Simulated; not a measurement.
An input meant for (NMe2)3Si-S-SiH3 (C6H21N3SSi2) (charge 0, singlet; atoms displaced at random, 0.08 Å in each coordinate).

```yaml
crystal:
  periodic: [false, false, false]
  atoms:
    - {symbol: Si, position_ang: [-0.170932, -0.095631, 0.411537]}
    - {symbol: N, position_ang: [-1.384752, -0.769290, -0.818217]}
    - {symbol: C, position_ang: [-1.661734, -2.230852, -0.819074]}
    - {symbol: C, position_ang: [-2.105760, 0.002096, -1.655182]}
    - {symbol: N, position_ang: [-0.870651, 1.759294, 0.862879]}
    - {symbol: C, position_ang: [-1.817605, 1.701205, 1.722292]}
    - {symbol: C, position_ang: [-0.205713, 2.760052, 0.108315]}
    - {symbol: N, position_ang: [1.433208, -0.005304, -0.349593]}
    - {symbol: C, position_ang: [2.509485, 0.919620, 0.300390]}
    - {symbol: C, position_ang: [1.563964, -0.440045, -1.684211]}
    - {symbol: S, position_ang: [-0.219069, -1.132136, 2.173909]}
    - {symbol: Si, position_ang: [1.642156, -2.431764, 1.565692]}
    - {symbol: H, position_ang: [-1.278372, -2.809555, -1.711572]}
    - {symbol: H, position_ang: [-1.242793, -2.829775, 0.208700]}
    - {symbol: H, position_ang: [-2.779237, -2.397998, -0.840449]}
    - {symbol: H, position_ang: [-1.766404, 0.971520, -1.560742]}
    - {symbol: H, position_ang: [-1.365992, -0.358250, -2.715764]}
    - {symbol: H, position_ang: [-2.899833, -0.209484, -1.668805]}
    - {symbol: H, position_ang: [-2.672108, 2.178853, 1.312344]}
    - {symbol: H, position_ang: [-1.377975, 2.376786, 2.573591]}
    - {symbol: H, position_ang: [-2.045308, 0.990355, 2.146649]}
    - {symbol: H, position_ang: [0.222336, 3.509259, 0.911070]}
    - {symbol: H, position_ang: [0.476305, 2.372350, -0.501777]}
    - {symbol: H, position_ang: [-1.089049, 3.319172, -0.415648]}
    - {symbol: H, position_ang: [2.103314, 1.216448, 1.127646]}
    - {symbol: H, position_ang: [2.694570, 1.702484, -0.482441]}
    - {symbol: H, position_ang: [3.318539, 0.282794, 0.336786]}
    - {symbol: H, position_ang: [2.590867, -1.257092, -1.522993]}
    - {symbol: H, position_ang: [1.827836, 0.185383, -2.412495]}
    - {symbol: H, position_ang: [0.848800, -1.017257, -2.010463]}
    - {symbol: H, position_ang: [2.700026, -1.817294, 1.710850]}
    - {symbol: H, position_ang: [1.391067, -3.001181, 0.334965]}
    - {symbol: H, position_ang: [1.553562, -3.492823, 2.703207]}
basis:
  gaussian: {orbitals: "6-31G*"}
hamiltonian: {xc: {name: HF}}
correlation: {method: mp2, frozen_orbitals: {Si: 0}}
scf: {lower_state_search: full}
output: {forces: true}
```

```sh
$ dft run in.yaml --threads 2 --pin off --events-out ev --progress --plain --max-ram 22528MiB --backend cuda --devices 0, --max-vram 18GiB
```

Shortened log:

```
Functional definition: HF
Error: "frozen_orbitals" has no count for N
```

What is wrong with this run?

Frozen orbitals are typed for one element alone, and the program wants a count for each (the count typed has to fit that element's core, too). The input was rejected before any iteration.

The calculation behind this (33 atoms in its input) lasted 1.8 s of wall time on one NVIDIA H100 GPU, with 2 threads of AMD EPYC 7R13. The host and GPU were shared with other jobs. The program was a development build.
